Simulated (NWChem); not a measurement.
```
           SMILES  formula  geometry optimised at
-  --------------  -------  ---------------------
A         CS[Te]O  CH4OSTe          PBE0/def2-SVP
B       N#C/C=C\I   C3H2IN    PBE-D3(BJ)/def2-SVP
C     [F][InH][F]    InHF2          PBE0/def2-SVP
D  [OH2]->[Ag][I]   AgH2OI          PBE0/def2-SVP
```

Q: Rank by lowest singlet excitation energy, lowest first, as NWChem gives it at PBE/def2-SVP, TDA; def2 core potentials past Kr. Flexible species stand in one conformer each, which need not be the lowest.

A: D (2.85 eV), A (3.44 eV), B (3.98 eV), C (5.50 eV)
